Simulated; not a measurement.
CH$_{8}$BGeN (`B[CH2][GeH2][NH2]`) at its PBE0-D4/def2-TZVP geometry, where that method's forces vanish. Charge 0, multiplicity 1.

```csv
atom,x (Å),y (Å),z (Å)
B1,0.6406,-1.8027,-0.1175
C2,0.7712,-0.5852,0.7903
Ge3,0.0384,0.7530,-0.4957
N4,-1.5872,1.2811,0.1802
H5,1.5360,-2.1133,-0.8526
H6,-0.3929,-2.4055,-0.1821
H7,0.0873,-0.5213,1.6378
H8,1.7747,-0.2471,1.0454
H9,1.0858,1.8786,-0.6539
H10,-0.2559,0.1556,-1.8850
H11,-2.1713,1.7661,-0.4869
H12,-1.5266,1.8405,1.0199
```

Problem. For each bond, give half the difference of the two atoms' forces along it (eV/Å; positive pushes the atoms apart) under PBE-D4, r2SCAN-D4, B3LYP-D4, ωB97M-V in def2-TZVPP. (Estimate.)

Solution. Computed: 
```json
{"bond": "B1–C2", "length (Å)": "1.524", "PBE-D4": "-0.04", "r2SCAN-D4": "0.04", "B3LYP-D4": "0.09", "ωB97M-V": "0.13"}
{"bond": "B1–H5", "length (Å)": "1.199", "PBE-D4": "0.06", "r2SCAN-D4": "-0.04", "B3LYP-D4": "-0.11", "ωB97M-V": "-0.12"}
{"bond": "B1–H6", "length (Å)": "1.198", "PBE-D4": "0.06", "r2SCAN-D4": "-0.03", "B3LYP-D4": "-0.11", "ωB97M-V": "-0.12"}
{"bond": "C2–Ge3", "length (Å)": "1.995", "PBE-D4": "0.11", "r2SCAN-D4": "0.06", "B3LYP-D4": "0.17", "ωB97M-V": "0.02"}
{"bond": "C2–H7", "length (Å)": "1.091", "PBE-D4": "0.11", "r2SCAN-D4": "-0.01", "B3LYP-D4": "-0.07", "ωB97M-V": "-0.06"}
{"bond": "C2–H8", "length (Å)": "1.089", "PBE-D4": "0.10", "r2SCAN-D4": "-0.02", "B3LYP-D4": "-0.06", "ωB97M-V": "-0.06"}
{"bond": "Ge3–N4", "length (Å)": "1.838", "PBE-D4": "0.15", "r2SCAN-D4": "0.04", "B3LYP-D4": "0.19", "ωB97M-V": "0.09"}
{"bond": "Ge3–H9", "length (Å)": "1.546", "PBE-D4": "0.03", "r2SCAN-D4": "-0.06", "B3LYP-D4": "-0.10", "ωB97M-V": "-0.12"}
{"bond": "Ge3–H10", "length (Å)": "1.541", "PBE-D4": "0.02", "r2SCAN-D4": "-0.06", "B3LYP-D4": "-0.07", "ωB97M-V": "-0.10"}
{"bond": "N4–H11", "length (Å)": "1.011", "PBE-D4": "0.22", "r2SCAN-D4": "0.03", "B3LYP-D4": "-0.04", "ωB97M-V": "-0.03"}
{"bond": "N4–H12", "length (Å)": "1.011", "PBE-D4": "0.22", "r2SCAN-D4": "0.03", "B3LYP-D4": "-0.04", "ωB97M-V": "-0.03"}
```

B3LYP here is the variant with VWN-RPA as its local correlation; programs differ in this.

Wall times of runs on this molecule (12 atoms): PBE-D4/def2-TZVPP single point, 2.7 s; PBE0-D4/def2-TZVPP single point, 3.2 s; B3LYP-D4/def2-TZVPP single point, 5.5 s; r2SCAN-D4/def2-TZVPP single point, 5.5 s; wB97M-V/def2-TZVPP single point, 13 s; PBE0-D4/def2-TZVP relaxation, 25 s. They ran on 4 threads of Arm Neoverse V1. The hosts were shared, so the times are rough. The program was a development build.
